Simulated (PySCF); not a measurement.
C2H2BrN3.
Atom-mapped SMILES: `[Br:1][c:2]1[cH:3][n:4][nH:5][n:6]1`

NICS = −σ at a ghost point: NICS(0) at the centroid of the ring atoms, NICS(1) 1 Å to either side along the normal of their mean plane, zz for the tensor component along that normal. Level: GIAO PBE0/pcSseg-1 (PySCF, non-relativistic, gas phase) on the PBE0-D3(BJ)/def2-SVP geometry, one conformer. Spin–orbit coupling is left out although an atom past zinc is present.

Ring bond lengths (Å), with Mayer bond orders in brackets: C2–C3 1.409 (1.25), C3–N4 1.327 (1.51), N4–N5 1.312 (1.25), N5–N6 1.313 (1.25), N6–C2 1.325 (1.46).

Task: Give the NICS values of each ring in ppm.

Result: 
```json
{"ring": "C2–C3–N4–N5–N6", "type": "5-membered ring with 3 N; formal bonds all aromatic", "NICS(0)": "-13.8", "NICS(1), two faces": "-13.1 / -13.1", "NICS(1)zz, two faces": "-32.8 / -32.8", "rms pucker (Å)": "0.00", "centre to ring atoms, mean (Å)": "1.14"}
```

Task: What do they say, and how far can they be read as aromaticity?

Result: 
- C2–C3–N4–N5–N6: mean NICS(1)zz -32.8 ppm, shielded. The ring is flat and has no four-coordinate atom; by the NICS criterion it is aromatic.

Task: How equal are the bonds by HOMA? HOMA = 1 − mean of α(R − Ropt)² over the ring bonds, with Krygowski's 1993 parameters (CC: Ropt 1.388 Å, α 257.7 Å⁻²; CN: Ropt 1.334 Å, α 93.52 Å⁻²; NN: Ropt 1.309 Å, α 130.33 Å⁻²).

Result: 
- C2–C3–N4–N5–N6: HOMA 0.97; the largest term is that of C2–C3, α(R − Ropt)² = 0.11. The geometric and the magnetic index point the same way.

Task: What is the mean of the two in-plane components of NICS at the first NICS(1) probe listed for ring C2–C3–N4–N5–N6, 1 Å off the ring?

Result: The isotropic value is a third of the trace: (3 × -13.1 − (-32.8))/2 = -3.2 ppm.

Task: Give the inner angles of the rings and the Hirshfeld charges of the ring atoms.

Result: 
- C2–C3–N4–N5–N6: C2 109.0° (+0.003 e), C3 107.5° (-0.035 e), N4 103.6° (-0.127 e), N5 117.1° (+0.047 e), N6 102.8° (-0.140 e); sum 540.0° against 540° for a flat convex ring.

Task: What are the shieldings of the ring atoms and their hydrogens in the same run (means over atoms taken as equivalent)?

Result: 
| atoms | environment | σ isotropic (ppm) |
| --- | --- | --- |
| C2 | aromatic C–Br carbon | 41.2 |
| C3 | aromatic CH next to a ring nitrogen | 44.1 |
| N4 | pyridine-type nitrogen | -98.6 |
| N5 | pyrrole-type nitrogen | 4.5 |
| N6 | pyridine-type nitrogen | -91.4 |
| H on C3 | aromatic hydrogen | 23.66 |
| H on N5 | N–H hydrogen | 20.82 |

Task: How do the values depend on the level or the medium?

Result: 
| level | NICS(0), C2–C3–N4–N5–N6 | mean NICS(1)zz, C2–C3–N4–N5–N6 |
| --- | --- | --- |
| PBE0/pcSseg-1, gas | -13.8 | -32.8 |
| PBE0/pcSseg-2, gas | -13.1 | -32.8 |
| PBE0/pcSseg-1, IEF-PCM benzene | -13.7 | -32.9 |
| PBE0/pcSseg-1, IEF-PCM tetrahydrofuran | -13.7 | -33.0 |

The geometry is the same throughout; the continuum's cavity takes Bondi-type radii × 1.2.

Hardware: Arm Neoverse V2, one thread, no GPU, on a shared host. Cost: 13 s wall (grids of density and orbitals included), 0.80 GiB resident at most. This is the whole shielding run at PBE0/pcSseg-1, SCF included.
